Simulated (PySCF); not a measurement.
Metal–ligand bonds in Hf(F)3–Y. Isolated molecules, 0 K electronic values unless said otherwise. One relaxed conformer stands for each flexible species; it need not be the lowest. Multiplicities are imposed; where one is given, others were not computed. Strings in code marks are SMILES.

Calculation: B3LYP-D3(BJ)/def2-TZVP // PBE-D3(BJ)/def2-SVP in PySCF 2.14.0. B3LYP has the VWN-RPA correlation part, as in Gaussian. 

```tsv
species	coordination number
ligand removed as a radical ([Hf(F)3])	[?]
Y = NH2	4
Y = CH3	4
free radical N(CH3)2	–
```

Problem. Complete the blanks.

Solution. 
- ligand removed as a radical ([Hf(F)3]), coordination number: 3
